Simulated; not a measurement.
Reactions of `CC#CCCCC`.

Program: an electronic-structure code. Geometries: PBE0-D4/def2-TZVP. ΔE: electronic, gas phase. CBS: MP2 limit from def2 TZ/QZ plus the TZ coupled-cluster correction, frozen cores. This one scheme is used for every species, atoms too. For atomizations the MP2-based limit and the directly extrapolated one differ by several kJ/mol either way, and by 10 to 25 for some Ge, Se and Sn compounds, so smaller differences from it don't rank the levels. Functionals use def2-TZVPP. No spin–orbit coupling; open shells (•) take unrestricted orbitals. Spin–orbit coupling would lower the free atoms: a little for C. One conformer a species, not always the lowest.

```
                                                                    reaction  PBE0-D4 (kJ/mol)  r2SCAN-D4 (kJ/mol)  PBE-D4 (kJ/mol)  CCSD(T)/CBS(def2) (kJ/mol)
                                 `CC#CCCCC` + acetylene → `C#CCCCC` + `C#CC`                -5                  -5               -5                          -4
                                   `CC#CCCCC` + propane → `CCCC#CCCCC` + CH₄                -9                 -10               -9                         -11
`CC#CCCCC` + `Cl[SiH]1[SiH2][SiH2]1` → `C[Si]1(Cl)[SiH2][SiH2]1` + `C#CCCCC`               -24                 -27              -24                         -31
                                                   `CC#CCCCC` → 7 C• + 12 H•              7968                7914             8072                        7885
                        `CC#CCCCC` + `[AlH2][SH]` → `CCC[S][AlH2]` + `CC#CC`                11                  11                8                          14
```

Largest T1 diagnostic: 0.014, for `Cl[SiH]1[SiH2][SiH2]1`.

Wall-clock times of runs on species here (4 to 25 atoms): PBE0-D4/def2-TZVPP single point (12 runs), 0.25 to 7 s each on 2 to 4 threads, plus one NVIDIA H100 GPU for 3 of the runs; PBE0-D4/def2-TZVP vibrational analysis (8 runs), 1.7 s to 2.7 min each on 2 to 4 threads, plus one NVIDIA H100 GPU for one of the runs. They ran on various AMD EPYC and Arm Neoverse processors (where recorded). Some hosts and some GPUs were shared, and the program was a development build.
